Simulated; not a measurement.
Reactions of C$_{4}$H$_{8}$BF, SMILES `BCC=C(C)F`.

Isolated molecules relaxed with PBE0-D4/def2-TZVP; ΔE leaves out vibrations. CCSD(T)/CBS adds triple-zeta CCSD(T) − MP2 to the extrapolated MP2 energy (def2 sets, frozen cores). This one scheme is used for every species. Double bonds are as drawn, so ΔE can hold a change between cis and trans. Functionals use def2-TZVPP. One conformer a species, not always the lowest.

```
                                                                    reaction  ωB97X-V (kJ/mol)  r2SCAN-D4 (kJ/mol)  HF/CBS(def2) (kJ/mol)  PBE-D4 (kJ/mol)
                                   `BC/C=C(/C)F` + NH₃ → `C/C(F)=C/N` + `BC`                20                  29                     -8               29
                               `BC/C=C(/C)F` + `OCO` → `BOCO` + `C/C=C(/C)F`              -134                -124                   -166             -118
`BC/C=C(/C)F` + `C[CH2][AlH][CH3]` → `[BH2][Al]([CH3])[CH2]C` + `C/C=C(/C)F`                40                  51                     13               49
                             `BC/C=C(/C)F` + `CBCl` → `BCB(C)Cl` + `C=C(C)F`               -53                 -47                    -72              -42
                   `BC/C=C(/C)F` + `CN[SiH2]N` → `BN[SiH2]NC` + `C/C=C(/C)F`              -135                -125                   -160             -124
             `BC/C=C(/C)F` + `CCN[SiH2]Cl` → `BN(CC)[SiH2]Cl` + `C/C=C(/C)F`              -128                -119                   -148             -116
                 `BC/C=C(/C)F` + `C#C[SiH2]O` → `BO[SiH2]C#C` + `C/C=C(/C)F`              -130                -119                   -168             -113
                       `BC/C=C(/C)F` + `[SiH3]CS` → `BCSC[SiH3]` + `C=C(C)F`                15                  26                     -8               27
                           `BC/C=C(/C)F` + `BNCC` → `BN(B)CC` + `C/C=C(/C)F`               -92                 -79                   -123              -73
```

Q: Give the CCSD(T)/CBS values in the same order. (Estimate.)

A: the program gave: 28, -133, 38, -54, -135, -132, -130, 15, -94 kJ/mol.

Largest T1 diagnostic: 0.014, for `BO[SiH2]C#C`.

Wall-clock times of runs on species here (4 to 15 atoms): PBE-D4/def2-TZVPP single point (22 runs), 1.1 to 3.3 s each on 2 to 4 threads, plus one NVIDIA H100 GPU for one of the runs; r2SCAN-D4/def2-TZVPP single point (22 runs), 1.4 to 6.5 s each on 2 to 4 threads, plus one NVIDIA H100 GPU for one of the runs; PBE0-D4/def2-TZVP relaxation (22 runs), 2.4 to 66 s each on 2 to 4 threads, plus one NVIDIA H100 GPU for one of the runs; PBE0-D4/def2-TZVP vibrational analysis (14 runs), 7.5 s to 3 min each on 2 to 4 threads. They ran on various AMD EPYC, Arm Neoverse and Intel Xeon processors (where recorded). Some hosts and some GPUs were shared with other jobs. The program was a development build.
